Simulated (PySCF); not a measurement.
Order these species by their calculated properties.

All species are isolated and taken at one optimised geometry, non-relativistic unless stated; the electronic structure was computed with PySCF and density fitting.

The conformers computed, where there is a choice (atom-mapped SMILES and torsion angles):
- `[CH:1]#[C:2][C@@H:3]1[CH2:4][S@@:5](=[O:6])[C@@H:7]1[SiH2:8][CH3:9]`: S5–C7–Si8–C9 -23°
- `[CH3:1][CH2:2][CH2:3][C@@:4]1([SiH3:5])[CH2:6][C@H:7]1[CH2:8][CH3:9]`: C1–C2–C3–C4 178°, C2–C3–C4–Si5 64°, C6–C7–C8–C9 -80°
- `[CH3:1][SiH2:2][c:3]1[cH:4][o:5][c:6]([S:7][CH3:8])[cH:9]1`: C1–Si2–C3–C4 -124°, O5–C6–S7–C8 -2°
- `[CH3:1][CH2:2][Si@H:3]1[C:4](=[O:5])[CH:6]=[C:7]1[S:8][CH3:9]`: C1–C2–Si3–C4 -156°, C6–C7–S8–C9 -1°
- `[CH3:1][S:2][C:3]1=[CH:4][CH:5]=[CH:6][O:7][CH2:8][SiH2:9]1`: C1–S2–C3–C4 136°
- `[CH:1]#[C:2][SiH2:3]/[C:4](=[CH:5]\[CH3:6])[S@:7]([CH3:8])=[O:9]`: C2–Si3–C4–C5 51°, Si3–C4–S7–C8 86°
- `[CH:1]#[C:2][CH2:3][SiH2:4]/[CH:5]=[CH:6]/[CH3:7]`: C2–C3–Si4–C5 64°, C3–Si4–C5–C6 -12°
- `[CH3:1][S:2][CH2:3][Si@H:4]([SiH2:5][F:6])[CH:7]1[CH2:8][CH2:9]1`: C1–S2–C3–Si4 -176°, S2–C3–Si4–Si5 65°, C3–Si4–Si5–F6 71°, C3–Si4–C7–C8 -102°

The conformers of `C=C[C@@H]([SiH2]P)[SiH2]C=O` aren't listed.

(1) Rank by HOMO energy, lowest first (PBE0/pcSseg-1 at GFN2-xTB geometries).
A. `[SiH3][C@]1([C@H](CC)C1)CCC`
B. `C=C[C@@H]([SiH2]P)[SiH2]C=O`
C. `CC[Si@H]1C(=O)C=C1SC`
D. `CSc1occ([SiH2]C)c1`
E. `C#C[C@@H]1C[S@@](=O)[C@@H]1[SiH2]C`

(2) Give the two extremes of that set in hartree.

(3) Rank by HOMO–LUMO gap, highest first (PBE0/pcSseg-1 at GFN2-xTB geometries).
A. `CSC1=CC=COC[SiH2]1`
B. `[C@H]([SiH2]P)([SiH2]C=O)C=C`
C. `O=[S@](/C(=C/C)[SiH2]C#C)C`
D. `CC[Si@H]1C(=O)C=C1SC`

(4) Rank by smallest rotational constant, highest first (GFN2-xTB).
A. `[CH2][C@@H]1CN=C1C#N` [radical]
B. `C(=C(\[S@](C)=O)[SiH2]C#C)/C`
C. `CSC1=CC=COC[SiH2]1`
D. `C#CC[SiH2]/C=C/C`

(5) By how much do the two ends of that ranking differ?

(6) Rank by dipole moment, lowest first (PBE0/pcSseg-1 at GFN2-xTB geometries).
A. `C[SiH2]c1coc(SC)c1`
B. `C([C@@H]1C[S@@](=O)[C@@H]1[SiH2]C)#C`
C. `C1(=CC(=O)[Si@@H]1CC)SC`
D. `CCC[C@@]1([SiH3])C[C@H]1CC`
E. `C#C[SiH2]/C(=C\C)[S@](C)=O`
F. `CSC[Si@H]([SiH2]F)C1CC1`

Results:

(1) A (-7.58 eV), B (-6.79 eV), E (-6.67 eV), C (-6.37 eV), D (-5.80 eV).

(2) `CCC[C@@]1([SiH3])C[C@H]1CC`: -0.278 Eh; `C[SiH2]c1coc(SC)c1`: -0.213 Eh.

(3) C (5.72 eV), B (5.35 eV), D (5.05 eV), A (4.69 eV).

(4) A (1.702 GHz), D (0.998 GHz), B (0.684 GHz), C (0.634 GHz).

(5) By 1.068 GHz, between `[CH2][C@@H]1CN=C1C#N` [doublet state] and `CSC1=CC=COC[SiH2]1`.

(6) D (0.83 D), A (1.07 D), F (2.25 D), B (3.33 D), C (3.68 D), E (4.37 D).

Cost: 10 timed runs behind this (inputs of 12 to 27 atoms) took 48 s to 2.3 min of wall time each (median 69 s), on one thread of various Arm Neoverse and Intel Xeon processors. The hosts were shared with other jobs.
